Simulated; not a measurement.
Species: H2OSi, SMILES `O=[SiH2]` (charge 0, multiplicity 1).

### Question
Give a relaxed geometry from the program with B3LYP-D3(BJ)/def2-TZVP.

### Answer
The relaxation ends at a planar minimum (the atoms follow the SMILES, hydrogens last).
Bonds (Å): O1–Si2 1.519, Si2–H3 1.481, Si2–H4 1.481. Angles (°): O1–Si2–H3 124.0, O1–Si2–H4 124.0, H3–Si2–H4 111.9.
